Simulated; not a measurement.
Intended: BeF$_{2}$, triplet, at a GFN2-xTB geometry (such geometries of metal compounds can be far from the true shape) (a higher spin typed on purpose: for a closed-shell molecule this is an excited state), WB97X/cc-pVTZ.

The input:
Input:
```yaml
crystal:
  periodic: [false, false, false]
  atoms:
    - {symbol: Be, position_ang: [-0.64121586, 0.77790124, -1.48439894]}
    - {symbol: F, position_ang: [1.95744042, -0.20566810, -0.47132619]}
    - {symbol: F, position_ang: [-1.67245560, -0.14006578, 1.13105906]}
basis:
  gaussian:
    orbitals: cc-pVTZ
hamiltonian:
  xc: {name: wB97X}
magnetization: {spin_polarized: true, initial_magnetization: 2}
```

What the program printed (banner, timings and long lists left out):

```
Functional definition: wB97X
454 factors; their error is unknown
105 factors; integrals over basis functions are off by at most 8.1e-5 eV
mean field evaluation 1: about -5824.7771 eV, gradient 2.6e1 eV
mean field evaluation 2: about -5823.9222 eV, gradient 3.7e1 eV
mean field evaluation 4: about -5827.6284 eV, gradient 1.6e0 eV
mean field evaluation 8: about -5827.8259 eV, gradient 5.9e-1 eV
mean field evaluation 16: about -5827.9624 eV, gradient 2.6e-1 eV
mean field evaluation 32: about -5827.9541 eV, gradient 1.6e0 eV
mean field -5827.97399123 eV, -214.1740938351 hartree, gradient 1.0e-5 eV, S^2 2.069445; 6 other end points of the search recorded, 0 dependent functions left out
reference -5827.97396426 eV, -214.1740928438 hartree; 12, 10 occupied and 78, 80 virtual orbitals, 454 factors
Total energy: -5827.97396426 eV, -214.1740928438 hartree
```

Problem. Find the mistake and give the fix.

Solution. Coordinates in bohr were typed under position_ang. The run ends without an error, but with the wrong result: -214.17409 Eh against -214.37686 Eh for the correct input (127.2 kcal/mol). Signs: <S^2> 2.07 in place of 2.01. Mend: convert them to ångström.
Input:
```diff
   atoms:
-    - {symbol: Be, position_ang: [-0.64121586, 0.77790124, -1.48439894]}
-    - {symbol: F, position_ang: [1.95744042, -0.20566810, -0.47132619]}
-    - {symbol: F, position_ang: [-1.67245560, -0.14006578, 1.13105906]}
+    - {symbol: Be, position_ang: [-0.33931682, 0.41164761, -0.78551009]}
+    - {symbol: F, position_ang: [1.03583286, -0.10883487, -0.24941508]}
+    - {symbol: F, position_ang: [-0.88502539, -0.07411962, 0.59853068]}
 basis:
```
